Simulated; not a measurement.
The first iterations of a band of ClF$_{3}$H$_{4}$HfOSi (11 atoms, charge 0, multiplicity 1).

The calculation used RKS BHLYP-D4/def2-SVP.

```yaml
movable_images: 5
climbing_image: yes
spring: 5.0 eV/Å²
optimiser: quadratic models (default)
start_path: through a guess of the saddle point
force_threshold: 0.05 eV/Å
iteration_limit: 60
end_points: relaxed
```

First end point:

```xyz
11
Properties=species:S:1:pos:R:3
Hf -0.106 -0.108 0.136
O -0.971 -0.136 1.863
Si -1.653 -0.239 3.367
H -2.961 -0.923 3.271
H -0.758 -1.013 4.255
H -1.842 1.119 3.920
F 1.795 0.228 0.221
F -0.774 1.465 -0.706
F -0.685 -1.518 -1.022
Cl 1.365 -2.483 1.339
H 2.420 -1.758 1.210
```

Last end point:

```xyz
11
Properties=species:S:1:pos:R:3
Hf 0.333 -0.364 0.051
O 0.021 -0.583 2.320
Si -1.479 -0.487 3.156
H -2.281 -1.681 2.858
H -1.101 -0.458 4.583
H -2.127 0.764 2.747
F 0.344 -0.364 -1.854
F 0.993 1.384 0.427
F -1.572 -0.570 0.287
Cl 1.920 -2.106 0.462
H 0.777 -0.901 2.816
```

| iteration | highest image above the first end (eV) | largest band force component (eV/Å) |
| --- | --- | --- |
| 1 | 3.793 | 17.017 |
| 2 | 0.912 | 4.202 |
| 3 | 0.526 | 2.068 |
| 4 | 0.334 | 0.709 |
| 5 | 0.246 | 1.496 |
| 6 | 0.165 | 0.762 |
| 7 | 0.161 | 0.963 |
| 8 | 0.153 | 0.471 |
| 9 | 0.143 | 0.352 |
| 10 | 0.144 | 0.264 |
| 11 | 0.135 | 0.209 |

Task: Does the band converge within its limit, and where does its top end?

Result: The forces met the threshold. It ended after 33 iterations with the highest image 0.243 eV above the first end. The profile has 2 maxima (images 2, 5) with wells between them (image 4): this band takes more than one step, which may be the mechanism or a detour left from its start path. A vibrational analysis at the climbing image gives one clearly imaginary mode, 603i cm⁻¹: a first-order saddle point. The orbitals stay closed-shell, which can raise the energy where a bond breaks towards radicals; this wasn't checked here.

The run took 7.9 min on 4 threads of Arm Neoverse V2, with other jobs on the host, peak memory 0.47 GiB.
